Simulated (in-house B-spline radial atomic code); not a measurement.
PBE0 excitations of Rn VII (Rn6+)

Method: PBE0. Computed with a B-spline radial code for spherical atoms: linear response of the closed shell [Xe] 4f14 5d10 6s2 with the functional's adiabatic kernel; scalar-relativistic (spin-free one-electron X2C), finite nucleus, no spin-orbit coupling, no double excitations, S, P, D and F terms only; shells from n = 4 respond. Only terms of natural parity with L up to 3 were computed.

Spin-orbit coupling is strong here, so these LS terms don't match observed levels.

Command:
```bash
python run_td.py task.json out
```
Settings (radii: box in bohr, nucleus in fm):
```
Z                        86
electrons                80
configuration            [Xe] 4f14 5d10 6s2
hamiltonian              x2c
method                   pbe0
box_radius               14.35
rms_radius               5.6915
intervals                69
```

Time taken, with all properties: 6.3 s on 1 thread of Arm Neoverse N1 (shared host).

The lowest states, in the order of their Tamm-Dancoff energies; the method's threshold (minus the highest occupied level) is 86.18 eV. Labels give the largest channel, * marks a mixed state, and oscillator strengths are full-response dipole values. Semilocal kernels can invert the small singlet-triplet splittings of Rydberg terms. Energies in eV:

```json
{"state": "6s → 6p 3P", "full response": "16.956", "Tamm-Dancoff": "17.058", "oscillator strength": "-"}
{"state": "6s → 6p 1P", "full response": "20.705", "Tamm-Dancoff": "21.201", "oscillator strength": "1.74"}
{"state": "6s → 5f 3F", "full response": "?", "Tamm-Dancoff": "?", "oscillator strength": "-"}
{"state": "6s → 5f 1F", "full response": "37.97", "Tamm-Dancoff": "37.99", "oscillator strength": "-"}
{"state": "6s → 6d 3D", "full response": "39.03", "Tamm-Dancoff": "39.04", "oscillator strength": "-"}
{"state": "6s → 6d 1D", "full response": "39.97", "Tamm-Dancoff": "40.00", "oscillator strength": "-"}
{"state": "6s → 7s 3S", "full response": "43.32", "Tamm-Dancoff": "43.32", "oscillator strength": "-"}
{"state": "6s → 7s 1S", "full response": "44.18", "Tamm-Dancoff": "44.22", "oscillator strength": "-"}
{"state": "5d → 6p 3P", "full response": "48.78", "Tamm-Dancoff": "48.82", "oscillator strength": "-"}
{"state": "5d → 6p 3F", "full response": "49.17", "Tamm-Dancoff": "49.20", "oscillator strength": "-"}
{"state": "5d → 6p 1F", "full response": "?", "Tamm-Dancoff": "?", "oscillator strength": "-"}
{"state": "6s → 7p 3P", "full response": "50.44", "Tamm-Dancoff": "50.45", "oscillator strength": "-"}
```

Problem. Where does 5d → 6p 1F lie?

Solution. At 49.74 eV in full response, 49.75 eV in Tamm-Dancoff.

Problem. Where does 6s → 5f 3F lie?

Solution. At 36.60 eV in full response, 36.66 eV in Tamm-Dancoff.

Problem. How large is the singlet-triplet splitting of 6s → 6p (P terms) in Tamm-Dancoff?

Solution. 4.14 eV, from the unrounded values.

Problem. What polarisabilities and dispersion coefficient does the method give?

Solution. Dipole 4.762 bohr³, quadrupole 7.833 bohr⁵, C6 21.74 hartree·bohr⁶ for two such species.
